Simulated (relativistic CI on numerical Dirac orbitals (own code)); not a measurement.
Level scheme of Cf⁹¹⁺

Computed by Dirac-Coulomb-Breit CI, orbitals from a KLI potential per configuration, model QED (radiative potential, 1s self-energy scaled to tabulated hydrogen-like ionisation energies), unscaled Slater integrals (own radial code, finite nucleus).

Configuration list (outside the closed core 1s2): 2s²2p³, 2s2p⁴, 2p⁵, 2s²2p²3s, 2s²2p²3p, 2p⁴3s, 2s²2p²3d, 2p⁴3p, 2p⁴3d, 2s2p³3s, 2s2p³3p, 2s2p³3d, 2s²2p²4s, 2s²2p²4p, 2s²2p²4d, 2s²2p²4f. Levels of other configurations are missing.

The lowest level is 2s²2p³ ²P°3/2, with 50 % of that term; Hund's rules for 2s²2p³ give ⁴S° with J = 3/2, of which the calculation keeps J, while another term leads.

| No. | Configuration | Term | J | E (Ry) | % | Next component (%) | Landé g | jj configuration (%) |
| --- | --- | --- | --- | --- | --- | --- | --- | --- |
| 1 | 2s²2p³ | ²P° | 3/2 | 0.00 | 50 | 28 ²D° | 1.273 | 2p3/2 (100) |
| 2 | 2s²2p³ | ⁴S° | 3/2 | 398.89 | 56 | 44 ²D° | 1.408 | 2p1/2 2p3/2^2 (100) |
| 3 | 2s²2p³ | ²D° | 5/2 | 400.29 | 100 |  | 1.128 | 2p1/2 2p3/2^2 (100) |
| 4 | 2s²2p³ | ²P° | 1/2 | 406.79 | 100 |  | 0.568 | 2p1/2 2p3/2^2 (100) |
| 5 | 2s2p⁴ | ⁴P | 5/2 | 440.04 | 68 | 32 ²D | 1.400 | 2s 2p3/2^2 (100) |
| 6 | 2s2p⁴ | ²S | 1/2 | 452.02 | 66 | 23 ⁴P | 1.918 | 2s 2p3/2^2 (100) |
| 7 | 2s2p⁴ | ²P | 3/2 | 452.15 | 54 | 34 ²D | 1.142 | 2s 2p3/2^2 (100) |
| 8 | 2s²2p³ | ²P° | 3/2 | 807.60 | 50 | 28 ²D° | 1.264 | 2p3/2^3 (99) |
| 9 | 2s2p⁴ | ⁴P | 3/2 | 842.76 | 87 | 9 ²D | 1.568 | 2s 2p1/2 2p3/2^3 (100) |
| 10 | 2s2p⁴ | ²D | 5/2 | 845.90 | 68 | 32 ⁴P | 1.251 | 2s 2p1/2 2p3/2^3 (100) |
| 11 | 2s2p⁴ | ²P | 1/2 | 854.37 | 66 | 34 ⁴P | 1.303 | 2s 2p1/2 2p3/2^3 (100) |
| 12 | 2s2p⁴ | ²D | 3/2 | 854.50 | 57 | 42 ²P | 0.960 | 2s 2p1/2 2p3/2^3 (100) |
| 13 | 2p⁵ | ²P° | 3/2 | 899.96 | 99 |  | 1.269 | 2p3/2^3 (99) |
| 14 | 2s²2p²3s | ⁴P | 1/2 | 1113.84 | 45 | 33 ²S | 1.965 | 2p1/2^2 3s (100) |
| 15 | 2s²2p²3p | ²P° | 1/2 | 1126.27 | 48 | 37 ⁴D° | 0.626 | 2p1/2^2 3p1/2 (100) |
| 16 | 2s²2p²3p | ²P° | 3/2 | 1245.19 | 36 | 19 ⁴D° | 1.306 | 2p1/2^2 3p3/2 (100) |
| 17 | 2s²2p²3d | ²D | 3/2 | 1254.12 | 44 | 31 ⁴F | 0.771 | 2p1/2^2 3d3/2 (100) |
| 18 | 2s2p⁴ | ⁴P | 1/2 | 1256.90 | 43 | 34 ²S | 1.877 | 2s 2p3/2^4 (100) |
| 19 | 2s²2p²3d | ²D | 5/2 | 1281.56 | 38 | 18 ⁴D | 1.174 | 2p1/2^2 3d5/2 (100) |
| 20 | 2p⁵ | ²P° | 1/2 | 1302.93 | 100 |  | 0.568 | 2p1/2 2p3/2^4 (100) |
| 21 | 2s²2p²3s | ⁴P | 3/2 | 1515.35 | 88 | 10 ²P | 1.627 | 2p1/2 2p3/2 3s (100) |
| 22 | 2s²2p²3s | ²P | 1/2 | 1516.45 | 67 | 33 ⁴P | 1.269 | 2p1/2 2p3/2 3s (100) |
| 23 | 2s²2p²3s | ²D | 5/2 | 1516.55 | 66 | 34 ⁴P | 1.269 | 2p1/2 2p3/2 3s (100) |
| 24 | 2s²2p²3s | ²D | 3/2 | 1517.42 | 64 | 35 ²P | 0.911 | 2p1/2 2p3/2 3s (100) |
| 25 | 2s²2p²3p | ⁴P° | 1/2 | 1527.43 | 50 | 28 ⁴D° | 1.710 | 2p1/2 2p3/2 3p1/2 (100) |
| 26 | 2s²2p²3p | ⁴D° | 3/2 | 1527.78 | 53 | 23 ²D° | 1.092 | 2p1/2 2p3/2 3p1/2 (100) |
| 27 | 2s²2p²3p | ²F° | 5/2 | 1528.48 | 51 | 30 ²D° | 1.003 | 2p1/2 2p3/2 3p1/2 (100) |
| 28 | 2s²2p²3p | ²P° | 3/2 | 1534.51 | 43 | 25 ²D° | 1.268 | 2p1/2 2p3/2 3p1/2 (99) |
| 29 | 2s2p³3s | ⁴P° | 5/2 | 1552.31 | 49 | 24 ⁶S° | 1.542 | 2s 2p3/2 3s (100) |
| 30 | 2s2p³3s | ²P° | 3/2 | 1555.77 | 35 | 23 ⁴S° | 1.373 | 2s 2p3/2 3s (99) |

Energies count from the lowest computed level; ° marks odd parity. Filled j subshells are mostly left out of the jj labels.

The mean weight of the leading LS term, summed over parents, in these 30 levels is 61 %, and that of the leading jj configuration (from the same eigenvectors) 100 %, so jj coupling describes them better and the LS labels are nominal.

At this charge energies of transitions that change n are usually good to better than 1 %, and those within a shell (Δn = 0) to a few per cent.

LS names give the leading component of a level, which can be under half, so a name can repeat, a term be missing and a line seem to break the LS rules.

Time and hardware: the run behind this took 0.91 s on one thread (processor not recorded).
